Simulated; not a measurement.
Reactions of C$_{3}$H$_{10}$AlN, SMILES `C[CH2][AlH][CH2]N`.

Calculated with an electronic-structure code (gas phase, PBE0-D4/def2-TZVP geometries, no zero-point term in ΔE). CCSD(T)/CBS adds triple-zeta CCSD(T) − MP2 to the extrapolated MP2 energy (def2 sets, frozen cores). This one scheme is used for every species, atoms too. Functionals use def2-TZVPP. No spin–orbit coupling; open shells (•) take unrestricted orbitals. Spin–orbit coupling would lower the free atoms: a little for Al, C. def2 core potentials past Kr. Bonds to Br, Se, Te are less sure, by a few kJ/mol each and by 10 to 20 or more in all where they break to atoms, as the def2 sets lack core-valence functions. Scalar relativity is left out up to krypton. One conformer a species, not always the lowest.

| reaction | CCSD(T)/CBS(def2) (kJ/mol) |
| --- | --- |
| `C[CH2][AlH][CH2]N` + `O[SiH3]` → `C[CH2][AlH][O][SiH3]` + CH₃NH₂ | -188 |
| `C[CH2][AlH][CH2]N` + `CBS` → `CBSCN` + `C[CH2][AlH2]` | ? |
| `C[CH2][AlH][CH2]N` → Al• + 3 C• + 10 H• + N• | 5329 |
| `C[CH2][AlH][CH2]N` → `C[CH]([AlH2])CN` | ? |
| `C[CH2][AlH][CH2]N` + CH₄ → `C[CH2][AlH][CH2]C` + NH₃ | -36 |
| `C[CH2][AlH][CH2]N` + HBr → `C[CH2][AlH][Br]` + CH₃NH₂ | ? |
| `C[CH2][AlH][CH2]N` + H₂Te → `C[CH2][AlH][TeH]` + CH₃NH₂ | -154 |
| `C[CH2][AlH][CH2]N` + H₂O → `C[CH2][AlH][OH]` + CH₃NH₂ | -159 |
| `C[CH2][AlH][CH2]N` + H₂Se → `C[CH2][AlH][SeH]` + CH₃NH₂ | -155 |
| `C[CH2][AlH][CH2]N` + H₂ → `C[CH2][AlH2]` + CH₃NH₂ | -34 |

(1) Fill in the missing values. (Estimate.)

Largest T1 diagnostic: 0.018, for Al•.

## Answers

(1) The calculation gave: `C[CH2][AlH][CH2]N` + `CBS` → `CBSCN` + `C[CH2][AlH2]`: +14.8 kJ/mol; `C[CH2][AlH][CH2]N` → `C[CH]([AlH2])CN`: +23.4 kJ/mol; `C[CH2][AlH][CH2]N` + HBr → `C[CH2][AlH][Br]` + CH₃NH₂: -195.8 kJ/mol.

Wall times of runs on species here (2 to 16 atoms): PBE0-D4/def2-TZVPP single point (20 runs), 0.05 to 4.6 s each; PBE0-D4/def2-TZVP relaxation (20 runs), 0.15 to 83 s each; CCSD(T)/def2-TZVPP single point (20 runs), 0.1 s to 17 min each; PBE0-D4/def2-TZVP vibrational analysis (17 runs), 0.15 s to 5 min each. They ran on 2 to 4 threads of various AMD EPYC and Arm Neoverse processors (where recorded). Some hosts were shared, and the program was a development build.
